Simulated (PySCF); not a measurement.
C6H9P.
Bonds: C1–C2, C2–C3, C3–C4 (double), C4–P5, P5–C6, P5–C7, C2–C7 (double). Hydrogens: H8, H9, H10 on C1; H11 on C3; H12 on C4; H13, H14, H15 on C6; H16 on C7.

The same species was optimised twice, with GFN2-xTB and with PBE0-D3(BJ)/def2-SVP (PySCF), and the same property calculations (PySCF, gas phase) were run on both structures.

```json
{"coordinate": "C2–C3 (Å)", "GFN2-xTB": "1.449", "PBE0-D3(BJ)/def2-SVP": "1.462", "change": "+0.013"}
{"coordinate": "C2–C7 (Å)", "GFN2-xTB": "1.348", "PBE0-D3(BJ)/def2-SVP": "1.361", "change": "+0.013"}
{"coordinate": "C3–C4 (Å)", "GFN2-xTB": "1.343", "PBE0-D3(BJ)/def2-SVP": "1.356", "change": "+0.013"}
{"coordinate": "P5–C6 (Å)", "GFN2-xTB": "1.859", "PBE0-D3(BJ)/def2-SVP": "1.852", "change": "-0.007"}
{"coordinate": "C4–P5 (Å)", "GFN2-xTB": "1.806", "PBE0-D3(BJ)/def2-SVP": "1.801", "change": "-0.005"}
{"coordinate": "P5–C7 (Å)", "GFN2-xTB": "1.803", "PBE0-D3(BJ)/def2-SVP": "1.799", "change": "-0.004"}
{"coordinate": "C1–C2 (Å)", "GFN2-xTB": "1.492", "PBE0-D3(BJ)/def2-SVP": "1.495", "change": "+0.003"}
{"coordinate": "C6–P5–C7 (°)", "GFN2-xTB": "101.0", "PBE0-D3(BJ)/def2-SVP": "105.3", "change": "+4.3"}
{"coordinate": "C4–P5–C6 (°)", "GFN2-xTB": "100.9", "PBE0-D3(BJ)/def2-SVP": "104.8", "change": "+3.9"}
{"coordinate": "C4–P5–C7 (°)", "GFN2-xTB": "89.0", "PBE0-D3(BJ)/def2-SVP": "90.6", "change": "+1.6"}
{"coordinate": "C3–C4–P5 (°)", "GFN2-xTB": "110.9", "PBE0-D3(BJ)/def2-SVP": "109.9", "change": "-1.0"}
{"coordinate": "C2–C7–P5 (°)", "GFN2-xTB": "111.7", "PBE0-D3(BJ)/def2-SVP": "110.9", "change": "-0.8"}
{"coordinate": "C1–C2–C3 (°)", "GFN2-xTB": "121.0", "PBE0-D3(BJ)/def2-SVP": "121.5", "change": "+0.5"}
{"coordinate": "C2–C3–C4 (°)", "GFN2-xTB": "114.4", "PBE0-D3(BJ)/def2-SVP": "114.8", "change": "+0.4"}
{"coordinate": "C1–C2–C7 (°)", "GFN2-xTB": "126.0", "PBE0-D3(BJ)/def2-SVP": "125.7", "change": "-0.3"}
```

Rotational constants: A = 4556, B = 1624, C = 1395 MHz (GFN2-xTB) against A = 4668, B = 1582, C = 1341 MHz (PBE0-D3(BJ)/def2-SVP). Point groups within 0.08 Å: C1 and C1.

On the GFN2-xTB structure: HOMO (eV) -6.52 [PBE0/pcSseg-1]; LUMO (eV) -1.04 [PBE0/pcSseg-1]; dipole (D) 1.31 [PBE0/pcSseg-1]; GIAO shielding of C1 (ppm) 165.2 [PBE0/pcSseg-1]; GIAO shielding of C2 (ppm) 32.3 [PBE0/pcSseg-1]; GIAO shielding of C3 (ppm) 40.6 [PBE0/pcSseg-1]; GIAO shielding of C4 (ppm) 35.7 [PBE0/pcSseg-1]; GIAO shielding of P5 (ppm) 339.2 [PBE0/pcSseg-1]; GIAO shielding of C6 (ppm) 174.0 [PBE0/pcSseg-1]; GIAO shielding of C7 (ppm) 44.8 [PBE0/pcSseg-1].

**Question.** What do these properties become on the PBE0-D3(BJ)/def2-SVP structure?

**Answer.** 
| property | level | on GFN2-xTB | on PBE0-D3(BJ)/def2-SVP | change |
| --- | --- | --- | --- | --- |
| HOMO (eV) | PBE0/pcSseg-1 | -6.52 | -6.47 | +0.05 |
| LUMO (eV) | PBE0/pcSseg-1 | -1.04 | -1.05 | -0.01 |
| dipole (D) | PBE0/pcSseg-1 | 1.31 | 1.18 | -0.13 |
| energy, GFN2-xTB geometry as zero (kcal/mol) | PBE0/pcSseg-1 | 0.0 | -0.9 | -0.9 |
| GIAO shielding of C1 (ppm) | PBE0/pcSseg-1 | 165.2 | 163.3 | -1.9 |
| GIAO shielding of C2 (ppm) | PBE0/pcSseg-1 | 32.3 | 30.6 | -1.7 |
| GIAO shielding of C3 (ppm) | PBE0/pcSseg-1 | 40.6 | 38.3 | -2.3 |
| GIAO shielding of C4 (ppm) | PBE0/pcSseg-1 | 35.7 | 36.9 | +1.2 |
| GIAO shielding of P5 (ppm) | PBE0/pcSseg-1 | 339.2 | 331.0 | -8.2 |
| GIAO shielding of C6 (ppm) | PBE0/pcSseg-1 | 174.0 | 174.1 | +0.1 |
| GIAO shielding of C7 (ppm) | PBE0/pcSseg-1 | 44.8 | 45.1 | +0.3 |

The heavy atoms differ by 0.069 Å rms after alignment. Among bonds between heavy atoms C2–C3, C2–C7 and C3–C4 change most and about equally (+0.013 Å). Changes are differences of the printed values. Neither structure is proved a minimum here.

Wall times with 16 atoms in the input: PBE0/pcSseg-1 NMR shielding (2 runs), 24 to 28 s each; PBE0-D3(BJ)/def2-SVP geometry optimisation, 83 s. They ran on one thread of Arm Neoverse V1 or Arm Neoverse V2. Each time covers all that its run computed. The hosts were shared with other jobs, which can slow a run.
